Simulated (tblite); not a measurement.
All values are computed: GFN2-xTB (tblite) harmonic vibrations without scaling, gas phase. This tight-binding method is rough: wavenumbers can miss measured ones by several per cent, in bad cases by 10 to 20. Modes of hydrogen on sulfur can be 10 to 20 % off. One conformer each. Thermal functions are those of the rigid rotor and harmonic oscillator, without mixing of conformers.

Question: Order these by their ideal-gas entropy at 500 K and 1 bar, highest first (cal/(mol K)).
A. `Clc1cpcc(C2CC2)c1`
B. `Cn1ccc(SCF)n1`
C. `FC(F)(F)S`
D. `C=C(C(F)=C(F)F)C(C)(C)C`

Answer: D (138.7), B (122.4), A (120.8), C (86.5).

```json
{"SMILES": "C=C(C(F)=C(F)F)C(C)(C)C", "atoms": "22", "mass (u)": "164.08", "symmetry number": "1", "modes under 300 cm⁻¹": "11", "ZPE (kcal/mol)": "107.7", "S translation (cal/(mol K))": "43.8", "S rotation": "31.9", "S vibration": "63.1", "S": "138.7", "Cp": "68.3"}
{"SMILES": "Cn1ccc(SCF)n1", "atoms": "16", "mass (u)": "146.03", "symmetry number": "1", "modes under 300 cm⁻¹": "7", "ZPE (kcal/mol)": "73.1", "S translation (cal/(mol K))": "43.4", "S rotation": "31.2", "S vibration": "47.8", "S": "122.4", "Cp": "50.5"}
{"SMILES": "Clc1cpcc(C2CC2)c1", "atoms": "18", "mass (u)": "170.01", "symmetry number": "1", "modes under 300 cm⁻¹": "6", "ZPE (kcal/mol)": "84.1", "S translation (cal/(mol K))": "43.9", "S rotation": "32.5", "S vibration": "44.5", "S": "120.8", "Cp": "56.8"}
{"SMILES": "FC(F)(F)S", "atoms": "6", "mass (u)": "101.98", "symmetry number": "1", "modes under 300 cm⁻¹": "3", "ZPE (kcal/mol)": "13.2", "S translation (cal/(mol K))": "42.4", "S rotation": "27.7", "S vibration": "16.5", "S": "86.5", "Cp": "24.5"}
```

Entropies and Cp are for 500 K and 1 bar.

Cost: of two of the runs behind this (GFN2-xTB harmonic vibrations; inputs of 16 to 22 atoms), the shorter took 0.57 s of wall time and the longer 1.6 s, on one thread of Arm Neoverse N1 or Arm Neoverse V1. The hosts were shared with other jobs, which can slow a run.
